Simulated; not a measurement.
Results of a calculation; reference values are marked as such.
Polarisability of the plutonium ion Pu+, [Rn] 5f6 7s1, at imaginary frequency. Level of theory: scalar-relativistic Kohn-Sham, LDA (Slater exchange, VWN5 correlation), spin-unpolarised, spherical densities, finite nucleus; Fermi nuclear charge, rms radius 5.8948 fm (a radial shooting solver on a logarithmic mesh with Libxc functionals). Response by self-consistent Sternheimer equations with the Hartree and adiabatic LDA kernel, the relativistic mass of each level held fixed and spin-orbit coupling left out.

w (hartree),alpha1(iw) (bohr^3)
0.00266,62.26
0.0143,61.73
0.0360,59.06
0.0697,52.37
0.118,41.75
0.186,30.24
0.280,21.02
0.413,14.75
0.605,10.52
0.892,7.363
1.35,4.811
2.12,2.798
3.59,1.377
6.94,0.5132
17.5,0.1145

Static values: alpha1 = 62.28 bohr^3 (9.229 angstrom^3; uncoupled 148.2).

Timing: the run behind this took 2.2 s on one thread (processor not recorded).
